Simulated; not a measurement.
`C[SiH2][Te]B(O)O` + `OB[SiH3]` → `C[SiH2]OB[SiH3]` + `OB(O)[TeH]`  (ligand exchange at the Si–Te bond)

Program: an electronic-structure code. Geometries: PBE0-D4/def2-TZVP. ΔE: electronic, gas phase. CCSD(T)/CBS is the MP2 limit (def2-TZVPP, def2-QZVPP) plus CCSD(T) − MP2 in def2-TZVPP, frozen cores. Functionals use def2-TZVPP. B3LYP here is the variant with VWN-RPA as its local correlation; programs differ in this. def2 core potentials past Kr. For Te outer-core shells are correlated without core-valence functions, which leaves a few kJ/mol of doubt a bond. Each species was taken in one conformer, which may not be the lowest.

```csv
level,ΔE (eV)
PBE-D4,-0.06
B3LYP-D4,-0.24
PBE0,-0.11
CCSD/CBS(def2),-0.20
```

Problem. What does CCSD(T)/CBS give? (Estimate.)

Solution. The calculation gave: -0.17 eV. The listed levels differ from it by 0.11, -0.07, 0.06, -0.03 eV.

Largest T1 diagnostic among the species: 0.014.

The D4 term adds +0.04 eV with B3LYP and +0.02 eV with PBE0; it sums over pairs of atoms, weighted by their polarisabilities, and B3LYP, whose exchange is more repulsive, gets the larger term. In def2-TZVPP, CCSD(T) changes the Hartree–Fock value by +0.18 eV (the triples alone add +0.03 eV) and MP2 changes it by +0.27 eV.

CCSD(T)/CBS has its own doubt, a few kJ/mol and more with outer-core shells, so smaller differences from it don't rank the levels.

Wall times of runs on species here (7 to 14 atoms): PBE-D4/def2-TZVPP single point (4 runs), 1.8 to 2.6 s each on 2 to 4 threads, plus one NVIDIA H100 GPU for one of the runs; PBE0-D4/def2-TZVP vibrational analysis (3 runs), 57 s to 2.9 min each on 2 to 4 threads. They ran on various AMD EPYC and Arm Neoverse processors (where recorded). Some hosts and some GPUs were shared, so the times are rough. The program was a development build.
